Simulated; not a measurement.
The numbers below are computed, except where a source is named.
All-electron atom: Rg I in [Hg] 5f14 6p5 6d10 7s1 7p1 (a chosen configuration; the ground configuration is not known). Code: a radial shooting solver on a logarithmic mesh with Libxc functionals. Model: scalar-relativistic Kohn-Sham, PBE, spin-polarised, spherical densities, finite nucleus; open shells are filled with parallel spins first (spin-orbit coupling, left out, can overturn this in heavy ions); Fermi nuclear charge, rms radius 6.05 fm (estimated from 0.836 A^(1/3) + 0.57 fm). Some entries of the table are withheld. Estimate them.

orbital  occ.  eigenvalue (Ry)  <r> (bohr)
1s up       1        -13780.10    0.009982
1s down     1        -13780.09    0.009982
2s up       1        -2792.519     0.04190
2s down     1        -2792.514     0.04190
2p up       3        -2112.307     0.04205
2p down     3        -2112.301     0.04205
3s up       1        -746.3596      0.1093
3s down     1        -746.3550      0.1093
3p up       3        -564.6352      0.1187
3p down     3        -564.6307      0.1187
3d up       5        -452.0182      0.1095
3d down     5        -452.0138      0.1095
4s up       1        -211.8968      0.2332
4s down     1        -211.8901      0.2332
4p up       3        -153.0745      0.2612
4p down     3        -153.0675      0.2612
4d up       5        -110.2134      0.2697
4d down     5        -110.2060      0.2697
4f up       7        -70.11216      0.2564
4f down     7        -70.10513      0.2564
5s up       1        -54.36119      0.4614
5s down     1        -54.34777      0.4614
5p up       3        -34.85960      0.5331
5p down     3        -34.84744      0.5330
5d up       5        -19.34337      0.6026
5d down     5        -19.32752      0.6023
6s up       1         -9.72739      0.9484
6s down     1         -9.67124      0.9477
5f up       7         -5.13360      0.7283
5f down     7         -5.10517      0.7271
6p up       3              (1)       1.189
6p down     2              (2)       1.188
7s up       1              (3)       2.444
6d up       5              (4)       1.755
7s down     0              (5)       2.443
6d down     5              (6)       1.749
7p up       1         -0.17402       4.176

Answer. 
(1) 6p up eigenvalue (Ry): -4.55960
(2) 6p down eigenvalue (Ry): -4.49351
(3) 7s up eigenvalue (Ry): -0.84067
(4) 6d up eigenvalue (Ry): -0.79511
(5) 7s down eigenvalue (Ry): -0.76046
(6) 6d down eigenvalue (Ry): -0.72299

The calculation behind this needed 0.37 s of wall time on one thread (processor not recorded).
